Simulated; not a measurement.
A geometry optimisation was started from the structure below. AlBr3 (intended: SMILES [Br][Al]([Br])[Br]), bond Al1-Br4 stretched by 0.9 A.

```xyz
4

Al    -0.1853     0.0641    -0.1112
Br    -1.9925    -1.2648    -0.1817
Br    -0.2066     2.0477    -1.1624
Br     2.3843    -0.8470     1.4553
```
Charge 0, spin multiplicity 1.

The numbers are results of B3LYP (VWN5)-D3(BJ)/def2-TZVP, restricted as run, not measurements.

After 7 energy evaluations the energy has fallen by 46.2 kcal/mol and the intended bonds are there. Against the start: Newly counted as bonds: Al1–Br4 (3.14 → 2.24 Å). The end point (D3h): minimum.

Final geometry:
```xyz
4

Al     0.0000     0.0000     0.0000
Br    -1.8026    -1.3263    -0.0686
Br    -0.0251     1.9781    -1.0486
Br     1.8276    -0.6518     1.1171
```

Bonds are judged by distance (1.2 times the sum of covalent radii, 1.32 for bridging hydrogen, 1.5 where pieces are held stiffly; atoms across a flat four-ring of two O, N, S or halogen bridges, and doubly bridged s-block atoms, are not joined).
